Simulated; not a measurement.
Born–Oppenheimer molecular dynamics of CH₅AlCl₂ (9 atoms, charge 0, multiplicity 1). It starts from a rough guess of a transition structure, not a stationary point.

These are results of UKS PBE0-D4/def2-SVP, not measurements.

```
ensemble                      : NVE (velocity Verlet)
time step                     : 0.5 fs
steps asked                   : 150
starting velocities drawn for : 100 K
seed                          : 712600
```

Frames 1 fs apart, positions in Å, forces in eV/Å.

Velocities at 35.0 fs (Å/ps):

```
Al -3.56 -9.33 6.04
H 4.99 36.79 -0.98
C -0.78 -1.84 4.79
Cl 2.98 -1.61 -2.87
H 60.99 43.20 0.57
Cl -2.03 5.86 -3.86
H 11.15 23.86 -2.88
H 1.23 12.33 22.30
H -7.18 6.24 -0.85
```

```xyz
9
Properties=species:S:1:pos:R:3:forces:R:3 time_fs=35.0 energy_less_start_eV=-0.691 T=863
Al -0.372 -0.092 0.632 -1.60 5.44 -2.64
H 1.572 1.455 1.303 1.22 -1.18 0.44
C -0.095 0.181 -1.313 -0.81 -0.30 0.70
Cl -1.723 1.328 1.682 1.00 -0.84 -0.69
H 2.145 0.883 1.498 -1.33 1.16 -0.45
Cl -0.079 -1.748 1.509 0.97 -4.63 2.55
H 0.829 -0.077 -1.830 0.45 -0.09 0.17
H -0.391 1.197 -1.589 -0.02 0.24 -0.10
H -0.872 -0.498 -1.735 0.13 0.20 0.03
9
Properties=species:S:1:pos:R:3:forces:R:3 time_fs=36.0 energy_less_start_eV=-0.567 T=728
Al -0.376 -0.101 0.638 -1.67 5.95 -2.97
H 1.583 1.486 1.304 1.48 -1.30 0.48
C -0.096 0.179 -1.308 -0.61 0.01 0.52
Cl -1.720 1.327 1.679 0.97 -0.82 -0.66
H 2.199 0.932 1.496 -1.60 1.28 -0.50
Cl -0.080 -1.743 1.505 1.08 -5.17 2.85
H 0.842 -0.054 -1.832 0.12 -0.10 0.32
H -0.390 1.210 -1.567 0.02 -0.05 -0.03
H -0.879 -0.491 -1.736 0.20 0.20 0.00
9
Properties=species:S:1:pos:R:3:forces:R:3 time_fs=37.0 energy_less_start_eV=-0.528 T=683
Al -0.380 -0.107 0.642 -1.73 6.32 -3.23
H 1.609 1.504 1.310 1.34 -1.04 0.40
C -0.097 0.177 -1.303 -0.32 0.36 0.36
Cl -1.717 1.325 1.676 0.94 -0.79 -0.62
H 2.238 0.993 1.490 -1.45 1.03 -0.42
Cl -0.082 -1.739 1.503 1.16 -5.59 3.08
H 0.856 -0.031 -1.831 -0.21 -0.12 0.46
H -0.389 1.222 -1.545 0.05 -0.33 0.02
H -0.883 -0.481 -1.737 0.22 0.16 -0.06
9
Properties=species:S:1:pos:R:3:forces:R:3 time_fs=38.0 energy_less_start_eV=-0.537 T=692
Al -0.386 -0.111 0.646 -1.77 6.53 -3.39
H 1.646 1.513 1.319 0.45 -0.27 0.14
C -0.099 0.175 -1.297 -0.05 0.68 0.28
Cl -1.713 1.323 1.672 0.89 -0.75 -0.58
H 2.264 1.064 1.479 -0.54 0.26 -0.15
Cl -0.083 -1.737 1.501 1.23 -5.86 3.23
H 0.868 -0.010 -1.825 -0.47 -0.15 0.56
H -0.387 1.232 -1.524 0.06 -0.50 0.04
H -0.886 -0.471 -1.738 0.19 0.08 -0.13
9
Properties=species:S:1:pos:R:3:forces:R:3 time_fs=39.0 energy_less_start_eV=-0.496 T=646
Al -0.391 -0.113 0.648 -1.77 6.54 -3.45
H 1.688 1.520 1.330 -1.30 0.90 -0.28
C -0.101 0.174 -1.291 0.14 0.89 0.30
Cl -1.709 1.320 1.669 0.84 -0.70 -0.53
H 2.285 1.137 1.468 1.22 -0.90 0.27
Cl -0.084 -1.736 1.500 1.26 -5.96 3.29
H 0.876 0.010 -1.815 -0.57 -0.21 0.57
H -0.385 1.237 -1.502 0.04 -0.53 0.03
H -0.886 -0.460 -1.741 0.13 -0.01 -0.21
9
Properties=species:S:1:pos:R:3:forces:R:3 time_fs=40.0 energy_less_start_eV=-0.463 T=614
Al -0.398 -0.112 0.649 -1.72 6.36 -3.40
H 1.717 1.535 1.338 -2.42 1.42 -0.46
C -0.103 0.174 -1.285 0.19 0.96 0.41
Cl -1.705 1.318 1.665 0.77 -0.63 -0.47
H 2.317 1.202 1.458 2.34 -1.42 0.46
Cl -0.085 -1.737 1.500 1.27 -5.89 3.25
H 0.878 0.028 -1.798 -0.50 -0.29 0.50
H -0.382 1.237 -1.479 -0.01 -0.41 -0.02
H -0.886 -0.448 -1.746 0.08 -0.10 -0.26
9
Properties=species:S:1:pos:R:3:forces:R:3 time_fs=41.0 energy_less_start_eV=-0.579 T=738
Al -0.405 -0.109 0.648 -1.63 5.98 -3.25
H 1.724 1.562 1.342 -1.31 0.70 -0.20
C -0.104 0.174 -1.278 0.06 0.88 0.55
Cl -1.701 1.315 1.661 0.69 -0.54 -0.41
H 2.371 1.253 1.453 1.24 -0.70 0.20
Cl -0.085 -1.740 1.500 1.23 -5.65 3.13
H 0.876 0.043 -1.777 -0.26 -0.36 0.35
H -0.379 1.233 -1.457 -0.08 -0.16 -0.09
H -0.884 -0.438 -1.753 0.06 -0.14 -0.27
9
Properties=species:S:1:pos:R:3:forces:R:3 time_fs=42.0 energy_less_start_eV=-0.678 T=846
Al -0.412 -0.104 0.647 -1.49 5.43 -3.01
H 1.720 1.597 1.345 0.60 -0.18 0.11
C -0.106 0.175 -1.271 -0.20 0.69 0.68
Cl -1.696 1.312 1.658 0.59 -0.44 -0.33
H 2.436 1.299 1.450 -0.67 0.18 -0.11
Cl -0.085 -1.744 1.502 1.17 -5.26 2.93
H 0.871 0.054 -1.753 0.07 -0.43 0.15
H -0.377 1.228 -1.435 -0.16 0.15 -0.17
H -0.882 -0.429 -1.762 0.09 -0.14 -0.24
9
Properties=species:S:1:pos:R:3:forces:R:3 time_fs=43.0 energy_less_start_eV=-0.706 T=880
Al -0.420 -0.097 0.644 -1.33 4.74 -2.70
H 1.721 1.629 1.348 1.70 -0.56 0.23
C -0.108 0.177 -1.264 -0.50 0.48 0.72
Cl -1.692 1.309 1.654 0.48 -0.31 -0.25
H 2.494 1.345 1.446 -1.77 0.56 -0.24
Cl -0.085 -1.749 1.504 1.08 -4.75 2.66
H 0.867 0.062 -1.727 0.40 -0.46 -0.03
H -0.377 1.223 -1.416 -0.22 0.42 -0.24
H -0.880 -0.421 -1.774 0.15 -0.11 -0.17
9
Properties=species:S:1:pos:R:3:forces:R:3 time_fs=44.0 energy_less_start_eV=-0.773 T=954
Al -0.429 -0.088 0.641 -1.14 3.94 -2.33
H 1.737 1.657 1.353 1.96 -0.58 0.23
C -0.110 0.179 -1.255 -0.71 0.35 0.62
Cl -1.687 1.306 1.650 0.36 -0.17 -0.15
H 2.537 1.397 1.440 -2.04 0.58 -0.24
Cl -0.084 -1.756 1.507 0.97 -4.16 2.36
H 0.867 0.065 -1.702 0.59 -0.45 -0.13
H -0.379 1.223 -1.398 -0.22 0.55 -0.29
H -0.875 -0.415 -1.788 0.22 -0.05 -0.07
9
Properties=species:S:1:pos:R:3:forces:R:3 time_fs=45.0 energy_less_start_eV=-0.916 T=1112
Al -0.438 -0.078 0.636 -0.95 3.08 -1.92
H 1.772 1.679 1.360 1.62 -0.40 0.16
C -0.113 0.181 -1.247 -0.71 0.36 0.36
Cl -1.682 1.303 1.646 0.22 -0.01 -0.03
H 2.560 1.454 1.431 -1.69 0.40 -0.17
Cl -0.083 -1.764 1.511 0.85 -3.52 2.02
H 0.872 0.064 -1.677 0.55 -0.40 -0.12
H -0.382 1.228 -1.383 -0.16 0.49 -0.33
H -0.869 -0.409 -1.802 0.27 -0.01 0.02
9
Properties=species:S:1:pos:R:3:forces:R:3 time_fs=46.0 energy_less_start_eV=-1.063 T=1271
Al -0.447 -0.067 0.631 -0.74 2.19 -1.49
H 1.822 1.698 1.369 0.25 0.00 0.03
C -0.116 0.184 -1.238 -0.51 0.51 -0.01
Cl -1.677 1.300 1.642 0.06 0.17 0.09
H 2.568 1.515 1.421 -0.31 0.00 -0.04
Cl -0.082 -1.773 1.516 0.73 -2.87 1.68
H 0.883 0.059 -1.654 0.29 -0.29 -0.03
H -0.388 1.238 -1.372 -0.05 0.27 -0.34
H -0.860 -0.403 -1.816 0.28 0.02 0.10
```

Of the whole run (75 fs, mean temperature of the second half 991 K): The conserved energy stayed within 0.38 meV per atom of its start (net change 0.062 meV per atom), so the integration is sound. The system heated up, since it started high on the potential surface and ran downhill. A run of 0.075 ps of so small a system gives no equilibrium averages. The orbitals stay closed-shell, which can raise the energy where a bond breaks towards radicals; this wasn't checked here.

The run took 15 min on 2 CPU threads of a shared host.
